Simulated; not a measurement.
Reactions of `C=[C](F)[GeH2][CH3]`.

Isolated molecules relaxed with PBE0-D4/def2-TZVP; ΔE leaves out vibrations. CCSD(T)/CBS is the MP2 limit (def2-TZVPP, def2-QZVPP) plus CCSD(T) − MP2 in def2-TZVPP, frozen cores. This one scheme is used for every species. Functionals use def2-TZVPP. For Ge outer-core shells are correlated without core-valence functions, which leaves a few kJ/mol of doubt a bond. Scalar relativity is left out up to krypton. Each species was taken in one conformer, which may not be the lowest. Close contacts that the SMILES don't draw, and that count in the energies: Al···F 2.08 Å in `C=C(F)[SiH2][O][AlH2]`.

```
                                                                               reaction  CCSD(T)/CBS(def2) (kJ/mol)
              `C=[C](F)[GeH2][CH3]` + `C#COC(C)O` → `C#C[O][GeH2][CH3]` + `C=C(F)C(C)O`                         -81
                          `C=[C](F)[GeH2][CH3]` + `OC=S` → `[CH3][GeH2][O]C=S` + `C=CF`                         -53
               `C=[C](F)[GeH2][CH3]` + `N#[C][AlH2]` → `[CH3][GeH2][AlH][C]#N` + `C=CF`                         -41
                               `C=[C](F)[GeH2][CH3]` + HCl → `[CH3][GeH2][Cl]` + `C=CF`                           ?
                  `C=[C](F)[GeH2][CH3]` + `C[SiH2]O` → `C[SiH2][O][GeH2][CH3]` + `C=CF`                         -59
`C=[C](F)[GeH2][CH3]` + `[AlH2][CH2][SiH3]` → `[CH3][GeH2][CH2][AlH2]` + `C=C(F)[SiH3]`                           5
             `C=[C](F)[GeH2][CH3]` + `[NH2][AlH2]` → `C=C(F)[NH][AlH2]` + `[CH3][GeH3]`                          13
    `C=[C](F)[GeH2][CH3]` + `[AlH2][O][SiH3]` → `C=C(F)[SiH2][O][AlH2]` + `[CH3][GeH3]`                           ?
```

(1) Fill in the missing values. (An estimate is asked.)

Largest T1 diagnostic: 0.018, for `OC=S`.

Answers

(1) Computed: `C=[C](F)[GeH2][CH3]` + HCl → `[CH3][GeH2][Cl]` + `C=CF`: -91.4 kJ/mol; `C=[C](F)[GeH2][CH3]` + `[AlH2][O][SiH3]` → `C=C(F)[SiH2][O][AlH2]` + `[CH3][GeH3]`: -35.3 kJ/mol.

Wall times of runs on species here (2 to 15 atoms): PBE0-D4/def2-TZVPP single point (21 runs), 0.2 to 6 s each on 2 to 4 threads, plus one NVIDIA H100 GPU for one of the runs; PBE0-D4/def2-TZVP vibrational analysis (13 runs), 1.5 s to 6.3 min each on 2 to 4 threads. They ran on various AMD EPYC, Arm Neoverse and Intel Xeon processors (where recorded). Some hosts and some GPUs were shared, so the times are rough. The program was a development build.
